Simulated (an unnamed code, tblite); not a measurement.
Forces on fac-MoBr3(NCMe)3 (C6H9Br3MoN3) at its PBE-D4/def2-SVP geometry. Charge 0, multiplicity 4.

In the def2 sets Mo takes a core potential; there is no spin–orbit coupling. The xTB rows come from tblite. Single mean-field runs in def2-TZVP are fitted with def2-universal-jkfit. Another isomer (quartet) lies 0.27 eV lower at PBE0-D4/def2-TZVP; other spin states weren't run for this one.

GFN1-xTB (tblite), largest force 1.23 eV/Å:

```xyz
22
positions Å, forces eV/Å
Br    1.776    3.073    0.845    0.072    0.198    0.059
Br    3.275   -0.283    1.587    0.182   -0.047    0.112
Br    2.949    0.883   -1.963    0.158    0.039   -0.147
C     0.994   -2.400   -0.881    0.122    0.966    0.306
C     0.929   -3.777   -1.327   -0.007   -0.436   -0.143
C    -0.907    1.842   -1.809    0.729   -0.386    0.601
C    -1.874    2.468   -2.689   -0.297    0.208   -0.281
C    -0.496    0.367    2.663    0.598    0.084   -0.823
C    -1.268    0.294    3.888   -0.234   -0.018    0.394
Mo    1.486    0.681    0.086   -1.120   -0.514   -0.066
N     1.099   -1.288   -0.525   -0.095   -0.521   -0.162
N    -0.092    1.373   -1.110   -0.414    0.188   -0.316
N     0.166    0.448    1.700   -0.346   -0.058    0.429
H     1.480   -4.432   -0.621   -0.278    0.318   -0.340
H     1.395   -3.873   -2.329   -0.237    0.047    0.486
H    -0.121   -4.127   -1.390    0.510    0.193    0.039
H    -1.525    2.410   -3.741   -0.175    0.018    0.513
H    -1.996    3.537   -2.419    0.051   -0.525   -0.128
H    -2.861    1.969   -2.615    0.495    0.230   -0.021
H    -1.495    1.316    4.255    0.102   -0.499   -0.186
H    -0.689   -0.239    4.670   -0.288    0.252   -0.384
H    -2.223   -0.245    3.725    0.476    0.263    0.057
```

GFN2-xTB (tblite), largest force 1.65 eV/Å:

```
Br 0.038 0.050 0.013
Br 0.059 0.002 0.023
Br 0.054 0.019 -0.027
C 0.202 0.812 0.248
C 0.001 0.012 0.004
C 0.680 -0.257 0.482
C 0.008 -0.004 0.007
C 0.577 0.114 -0.644
C 0.007 0.001 -0.009
Mo -1.500 -0.688 -0.088
N -0.134 -0.715 -0.222
N -0.570 0.255 -0.432
N -0.476 -0.081 0.585
H -0.269 0.417 -0.323
H -0.227 0.138 0.529
H 0.524 0.269 0.062
H -0.109 -0.011 0.582
H 0.125 -0.573 -0.078
H 0.556 0.203 0.025
H 0.166 -0.504 -0.263
H -0.237 0.271 -0.470
H 0.526 0.271 -0.005
```

PBE-D4/def2-TZVP (unnamed code), largest force 1.05 eV/Å:

```
Br 0.001 -0.009 -0.003
Br -0.005 0.005 -0.006
Br -0.004 0.000 0.009
C 0.081 0.774 0.247
C 0.003 -0.173 -0.057
C 0.573 -0.321 0.485
C -0.114 0.086 -0.113
C 0.467 0.060 -0.667
C -0.089 -0.004 0.159
Mo 0.103 0.047 0.006
N -0.109 -0.994 -0.316
N -0.739 0.409 -0.622
N -0.604 -0.079 0.855
H -0.143 0.190 -0.176
H -0.121 0.046 0.266
H 0.272 0.111 0.023
H -0.076 0.004 0.285
H 0.045 -0.287 -0.056
H 0.270 0.119 -0.006
H 0.070 -0.263 -0.114
H -0.139 0.138 -0.221
H 0.258 0.140 0.024
```

Wall time with 22 atoms in the input: PBE-D4/def2-TZVP single point in the unnamed code, 5.5 s on one NVIDIA H100 GPU, with 2 threads of AMD EPYC 7R13. The hosts and some GPUs were shared, so the times are rough. The unnamed code was a development build.
